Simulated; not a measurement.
Task: All-electron atom: Fr21+ in [Kr] 4d10 4f14 5s2 5p4. Calculated with a radial shooting solver on a logarithmic mesh with Libxc functionals: Dirac Kohn-Sham, PBEsol, spin-unpolarised, spherical densities, point nucleus; open shells are shared between the two j in proportion to 2j + 1. Some entries of the table are withheld. Estimate them.

orbital,occ.,eigenvalue (hartree),<r> (bohr)
1s1/2,2,-3736.632,0.01479
2s1/2,2,-697.7596,0.06144
2p1/2,2,-672.2178,0.05010
2p3/2,4,-565.2847,0.05966
3s1/2,2,-185.4026,0.1597
3p1/2,2,-173.8504,0.1505
3p3/2,4,-149.5448,0.1678
3d3/2,4,-130.9465,(1)
3d5/2,6,-125.8747,(2)
4s1/2,2,-57.92668,0.3486
4p1/2,2,(3),0.3478
4p3/2,4,(4),0.3824
4d3/2,4,-38.34502,0.3810
4d5/2,6,-37.17680,0.3915
4f5/2,6,-26.37234,0.3839
4f7/2,8,-26.07842,0.3890
5s1/2,2,-24.19169,0.7033
5p1/2,1.33333,-22.15663,0.7255
5p3/2,2.66667,-20.47157,0.7815
5d3/2,0,-17.29133,(5)
5d5/2,0,-16.98690,(6)
6s1/2,0,-13.36507,1.217

Result: 
(1) 3d3/2 <r> (bohr): 0.1451
(2) 3d5/2 <r> (bohr): 0.1503
(3) 4p1/2 eigenvalue (hartree): -52.81077
(4) 4p3/2 eigenvalue (hartree): -46.59256
(5) 5d3/2 <r> (bohr): 0.8341
(6) 5d5/2 <r> (bohr): 0.8498

Cost: the run behind this took 0.23 s (wall time) on one thread (processor not recorded).
